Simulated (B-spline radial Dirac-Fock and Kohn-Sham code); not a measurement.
Method: independent-particle rates on relativistic LDA orbitals of the hole state (multipoles up to L = 3, Coulomb Auger matrix elements, transition energies from Dirac-Fock). Computed with an atomic code on a B-spline grid. Free neutral atoms.

**Question.** Order these holes by fluorescence yield, smallest first.
A. Tl K (1s)
B. Mt M5 (3d5/2)
C. Be K (1s)
D. Lv M4 (3d3/2)
E. Co L3 (2p3/2)

**Answer.** C (1.25e-14), E (0.00646), B (0.0846), D (0.110), A (0.969).
